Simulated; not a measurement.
Reaction (formal exchange of groups at a Ge–Cl bond): `[OH][Ge]([F])([F])[Cl]` + CH₄ → `[CH3][Ge]([OH])([F])[F]` + HCl

Isolated molecules relaxed with PBE0-D4/def2-TZVP; ΔE leaves out vibrations. CCSD(T)/CBS is the MP2 limit (def2-TZVPP, def2-QZVPP) plus CCSD(T) − MP2 in def2-TZVPP, frozen cores. This one scheme is used for every species. Functionals use def2-TZVPP. B3LYP here is the variant with VWN-RPA as its local correlation; programs differ in this. For Ge outer-core shells are correlated without core-valence functions, which leaves a few kJ/mol of doubt a bond. Scalar relativity is left out up to krypton. One conformer a species, not always the lowest.

`[OH][Ge]([F])([F])[Cl]`:

Z-matrix (Å, degrees):
```
Ge
F 1 1.710
F 1 1.710 2 104.7
O 1 1.735 2 110.9 3 119.6
Cl 1 2.091 2 110.3 3 -118.6
H 4 0.962 1 113.2 2 -58.3
```

CH₄:

Z-matrix (Å, degrees):
```
C
H 1 1.090
H 1 1.090 2 109.5
H 1 1.090 2 109.5 3 -120.0
H 1 1.090 2 109.5 3 120.0
```

`[CH3][Ge]([OH])([F])[F]`:

Z-matrix (Å, degrees):
```
C
Ge 1 1.911
H 1 1.089 2 109.3
H 1 1.090 2 109.4 3 -120.0
H 1 1.090 2 109.4 3 120.0
O 2 1.747 1 112.4 3 179.9
F 2 1.727 1 112.2 3 -57.7
F 2 1.727 1 112.3 3 57.5
H 6 0.961 2 113.6 1 -179.8
```

HCl:

Cartesian coordinates in Å:
```
Cl 0.123 -0.015 -0.627
H -0.123 0.015 0.627
```

```
             level  ΔE (kJ/mol)  difference from CCSD(T)/CBS
          B3LYP-D4         58.1                          7.3
            r2SCAN         61.5                         10.7
RPA@PBE/def2-TZVPP         51.6                          0.8
       HF/def2-SVP         63.4                         12.6
      MP2/def2-SVP         63.4                         12.6
     CCSD/def2-SVP         60.8                         10.0
    MP2/def2-TZVPP         56.3                          5.5
   CCSD/def2-TZVPP         53.5                          2.7
    MP2/def2-QZVPP         54.6                          3.8
     MP2/CBS(def2)         53.1                          2.3
       CCSD(T)/CBS         50.8                            0
```

Largest T1 diagnostic among the species: 0.012.

Leaving LDA and LC-ωPBE aside and taking each functional with its dispersion term where it has one, the values, not all of them listed here, spread over 11.0 kJ/mol, from CAM-B3LYP-D4 to B97M-V. LDA lies −7.3 kJ/mol from PBE without D4. In def2-TZVPP, CCSD(T) changes the Hartree–Fock value by −13.4 kJ/mol (the triples alone add +0.4 kJ/mol) and MP2 changes it by −11.1 kJ/mol. At CCSD(T), def2-SVP lies +10.7 kJ/mol from the extrapolated value and def2-TZVPP +3.2 kJ/mol.

CCSD(T)/CBS has its own doubt, a few kJ/mol and more with outer-core shells, so smaller differences from it don't rank the levels.

Wall times of runs on species here (2 to 9 atoms): PBE0-D4/def2-TZVPP single point (4 runs), 0.2 to 2.6 s each on 2 to 4 threads; LC-wPBE/def2-TZVPP single point, 1.6 s on 4 threads; CCSD(T)/def2-SVP single point (4 runs), 0.1 to 7 s each on 2 to 4 threads; CCSD(T)/def2-QZVPP single point (2 runs), 0.95 to 4.8 s each on 2 threads; MP2/def2-QZVPP single point (2 runs), 12 to 16 s each on 4 threads; PBE0-D4/def2-TZVP vibrational analysis (4 runs), 1.5 s to 1.7 min each on 2 to 4 threads. The processor was Intel Xeon Platinum 8488C (where recorded). Some hosts were shared, so the times are rough. The program was a development build.
